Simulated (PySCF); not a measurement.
# The third ionisation energy along group 16

All values are computed (PySCF 2.14, energy differences of UHF-based or UKS calculations, no spin-orbit coupling). Values in eV. The last column holds reference values (NIST; (s) semi-empirical, (t) theoretical, else measured). Unmarked ones compare directly (S terms, centres of terms, or small fine structure); those marked * lie between the lowest fine-structure levels and include a spin-orbit shift.

```tsv
element	configurations	UHF	MP2 (valence)	SCS-MP2 (valence)	CCSD(T) (valence)	LDA	MP2 (valence and next inner shell)	reference
O (aug-cc-pCVTZ-DK, spin-free X2C)	[He] 2s2 2p2 → [He] 2s2 2p1	54.578	54.972	54.822	54.770	55.390	55.024	54.936 (s) *
S (aug-cc-pCVTZ-DK, spin-free X2C)	[Ne] 3s2 3p2 → [Ne] 3s2 3p1	34.149	34.634	34.538	34.712	34.868	34.675	34.86 ± 0.04 (s) *
Te (aug-cc-pwCVTZ-DK3, spin-free X2C)	[Kr] 4d10 5s2 5p2 → [Kr] 4d10 5s2 5p1	26.957	27.301	27.238	27.358	27.719	27.574	27.84 ± 0.04 *
Po (aug-cc-pwCVTZ-DK3, spin-free X2C)	[Xe] 4f14 5d10 6s2 6p2 → [Xe] 4f14 5d10 6s2 6p1	25.628	25.921	25.864	25.972	26.402	26.233	27.3 ± 0.7 (s) *
```

For Po a determinant mixes LS terms or the coupling is close to jj, so these rows are model values.

"Valence" correlates the outer s and p shells and, in groups 3 to 12 and the f block, the outer d or f shell, open or full, or the next shell where the ion has no valence electron left; the wider scheme adds the next inner shell.
